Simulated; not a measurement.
Species: Md16+. Configuration: [Hg] 5f5. All-electron calculation, scalar-relativistic Kohn-Sham, BLYP, spin-polarised, spherical densities, finite nucleus; open shells are filled with parallel spins first (spin-orbit coupling, left out, can overturn this in heavy ions); Fermi nuclear charge, rms radius 5.89 fm (estimated from 0.836 A^(1/3) + 0.57 fm). Program: a radial shooting solver on a logarithmic mesh with Libxc functionals.

Normalised radial functions P(r) = r R(r), r in bohr:

```
   r/bohr * 5f up, o 5f down (the largest magnitude, 1.22, reaches the edge; | marks zero, & curves that meet)
0.0009966                             &
 0.001319                             &
 0.001745                             &
 0.002309                             &
 0.003055                             &
 0.004009                             &
 0.005305                             &
 0.007019                             &
 0.009287                             &
  0.01229                             &
  0.01626                             &
  0.02151                             &
  0.02824                             &
  0.03736                             |&
  0.04943                             |&
  0.06541                             |  &
  0.08654                             |     &
   0.1145                             |        &
   0.1515                             |             &
   0.1989                             |              &
   0.2631                             |           &
   0.3482                             |&
   0.4606                &            |
   0.6095    &                        |
   0.8064  &                          |
    1.067         &                   |
    1.401                   &         |
    1.853                          &  |
    2.452                             &
    3.244                             &
```

5f up: eigenvalue -301.55 eV, 1 radial node at r = 0.358 bohr, <r> = 0.821 bohr, 90 % of the charge inside 1.21 bohr. 5f down (empty): eigenvalue -296.69 eV, 1 radial node at r = 0.358 bohr, <r> = 0.822 bohr, 90 % of the charge inside 1.21 bohr.

Timing: the run behind this took 0.32 s (wall time) on one thread (processor not recorded).
